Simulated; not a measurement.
Cu(CNMe)Cl (C₂H₃ClCuN): single points at one geometry.

```yaml
crystal:
  periodic: [false, false, false]
  atoms:
    - {symbol: Cu, position_ang: [-0.006967, 0.010681, -2.657454]}
    - {symbol: C, position_ang: [-0.002361, 0.003319, -0.871764]}
    - {symbol: N, position_ang: [0.000884, -0.001552, 0.303181]}
    - {symbol: C, position_ang: [0.004390, -0.006869, 1.710516]}
    - {symbol: H, position_ang: [0.289241, 0.986061, 2.090564]}
    - {symbol: H, position_ang: [0.724475, -0.751316, 2.083013]}
    - {symbol: H, position_ang: [-0.997768, -0.259583, 2.089069]}
    - {symbol: Cl, position_ang: [-0.011894, 0.019259, -4.747134]}
basis:
  gaussian: {orbitals: def2-TZVP, initial_orbitals: start.molden}
hamiltonian: {xc: {name: LC-wPBE}}
scf: {omitted_lower_state_checks: [starts]}
output: {orbitals: {seedname: orbitals}}
```

The file start.molden holds the orbitals of an earlier run on this structure, at another level or in another basis.

```sh
$ dft run in.yaml --threads 4 --pin off --events-out ev --progress --plain --max-ram 3916MiB
```

Shortened log:

```
Functional definition: LC-wPBE
1356 factors; their error is unknown
353 factors; integrals over basis functions are off by at most 8.7e-5 eV
mean field evaluation 1: about -60767.9695 eV, gradient 1.2e1 eV
mean field evaluation 2: about -60768.1102 eV, gradient 2.1e-1 eV
mean field evaluation 4: about -60768.0697 eV, gradient 1.2e-3 eV
mean field -60768.06965054 eV, -2233.1853695805 hartree, gradient 2.4e-5 eV, S^2 0.000000; 0 other end points of the search recorded, 0 dependent functions left out
reference -60768.06965055 eV, -2233.1853695808 hartree; 34, 34 occupied and 159, 159 virtual orbitals, 1356 factors
Total energy: -60768.06965055 eV, -2233.1853695808 hartree
Checks for a lower state left out: starts
```

Run time 2.5 s (4 threads of Arm Neoverse V1 on a shared host).

The first input with `gaussian: {orbitals: def2-TZVPD, initial_orbitals: start.molden}`, `hamiltonian: {xc: pbe0, dispersion: d4}` (abridged; 4 s):

```
Functional definition: PBE0
mean field -60764.60902971 eV, -2233.0581941104 hartree, gradient 8.7e-6 eV, S^2 0.000000
Total energy: -60764.74263538 eV, -2233.0631040285 hartree
Checks for a lower state left out: starts
```

First input, but with `hamiltonian: {xc: {name: wB97X-V}}` (abridged; 7.5 s):

```
Functional definition: wB97X-V
mean field -60772.28299547 eV, -2233.3402071507 hartree, gradient 2.0e-5 eV, S^2 0.000000
Total energy: -60772.28299310 eV, -2233.3402070636 hartree
Checks for a lower state left out: starts
```

As the first input, with `hamiltonian: {xc: hse06, dispersion: d4}` (abridged; 3.2 s):

```
Functional definition: HSE06
mean field -60764.04509805 eV, -2233.0374700041 hartree, gradient 1.5e-5 eV, S^2 0.000000
Total energy: -60764.17031549 eV, -2233.0420716602 hartree
Checks for a lower state left out: starts
```

The first input with `gaussian: {orbitals: def2-TZVPD, initial_orbitals: start.molden}`, `hamiltonian: {xc: pbe, dispersion: d4}` (abridged; 2.9 s):

```
Functional definition: PBE
mean field -60763.80270093 eV, -2233.0285620746 hartree, gradient 2.3e-5 eV, S^2 0.000000
Total energy: -60763.96019866 eV, -2233.0343500093 hartree
Checks for a lower state left out: starts
```

The first input with `hamiltonian: {xc: pbe0, dispersion: d4}` (abridged; 3.1 s):

```
Functional definition: PBE0
mean field -60764.52899138 eV, -2233.0552527561 hartree, gradient 1.1e-5 eV, S^2 0.000000
Total energy: -60764.66258956 eV, -2233.0601623987 hartree
Checks for a lower state left out: starts
```

The first input with `hamiltonian: {xc: {name: CAM-B3LYP}, dispersion: d4}` (abridged; 3.4 s):

```
Functional definition: CAM-B3LYP
mean field -60781.11298315 eV, -2233.6647032128 hartree, gradient 2.1e-5 eV, S^2 0.000000
Total energy: -60781.24976732 eV, -2233.6697299384 hartree
Checks for a lower state left out: starts
```

Geometry: r2SCAN-D4/def2-SVP.

LC-ωPBE has ω = 0.4 bohr⁻¹. HSE06 is defined as in plane-wave codes, on full-range PBE exchange.
